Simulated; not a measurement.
All-electron atom: Md90+ in [Ne] 3s1.

Method: Dirac Kohn-Sham, PBE, spin-unpolarised, spherical densities, finite nucleus; Fermi nuclear charge, rms radius 5.89 fm (estimated from 0.836 A^(1/3) + 0.57 fm); computed with a radial shooting solver on a logarithmic mesh with Libxc functionals.

Energy parts (eV):
part                       energy
total                  -633604.64
kinetic                 887287.25
electron-nucleus      -1551683.98
Hartree                  36897.28
exchange-correlation     -6105.18

Orbitals (lengths in bohr, moments of r in powers of bohr; r(max) is where P^2 peaks; r(90%) holds 90 % of the orbital's charge):
[
 {"orbital": "1s1/2", "occ.": "2", "eigenvalue (eV)": "-155751.8", "<r>": "0.01180", "r(90%)": "0.0221", "<r^4>": "1.168e-07", "r(max)": "0.006775"},
 {"orbital": "2s1/2", "occ.": "2", "eigenvalue (eV)": "-37655.11", "<r>": "0.04806", "r(90%)": "0.0766", "<r^4>": "0.00001421", "r(max)": "0.04156"},
 {"orbital": "2p1/2", "occ.": "2", "eigenvalue (eV)": "-36938.47", "<r>": "0.03823", "r(90%)": "0.0655", "<r^4>": "7.757e-06", "r(max)": "0.02866"},
 {"orbital": "2p3/2", "occ.": "4", "eigenvalue (eV)": "-30596.03", "<r>": "0.04937", "r(90%)": "0.0801", "<r^4>": "0.00001706", "r(max)": "0.03865"},
 {"orbital": "3s1/2", "occ.": "1", "eigenvalue (eV)": "-15389.37", "<r>": "0.1184", "r(90%)": "0.174", "<r^4>": "0.0003914", "r(max)": "0.1134"}
]

The highest occupied level is 3s1/2 at -15389.4 eV. For comparison, the ionisation energy in NIST's Atomic Spectra Database is 15400 eV (theoretical). In exact Kohn-Sham theory the highest level is minus the ionisation energy, but local and semilocal functionals leave it too shallow, through self-interaction and a potential that decays too fast; potentials with the right tail come closer. The electron density at the nucleus is 1.287e+07 e/bohr^3. The density falls to 0.001 e/bohr^3 at r = 0.35 bohr. Summed over all electrons, <r^2> = 0.03781 bohr^2, which gives a Langevin (diamagnetic) susceptibility term of -0.0299 x 10^-6 cm^3/mol.

Beside tabulated values, note that spin-unpolarised runs miss the spin-polarisation part of the exchange energy of open shells.

The run behind this needed 0.04 s of wall time on one thread (processor not recorded).
